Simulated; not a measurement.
Lv I, configuration [Rn] 5f14 6d10 7s1 7p4 7d1 (a chosen configuration; the ground configuration is not known). Calculated with a radial shooting solver on a logarithmic mesh with Libxc functionals: scalar-relativistic Kohn-Sham, RPBE, spin-unpolarised, spherical densities, finite nucleus; Fermi nuclear charge, rms radius 6.12 fm (estimated from 0.836 A^(1/3) + 0.57 fm).

X-ray form factor f0, the Fourier transform of the density (f0(0) = 116):

sin(theta)/lambda (1/angstrom),f0 (electrons)
0.05,113.764
0.1,109.579
0.15,104.442
0.2,99.038
0.25,93.760
0.3,88.732
0.4,79.562
0.5,71.661
0.6,64.978
0.8,54.471
1,46.605
1.25,39.330
1.5,34.017
2,26.278

Time and hardware: the calculation behind this took 0.22 s on one thread (processor not recorded).
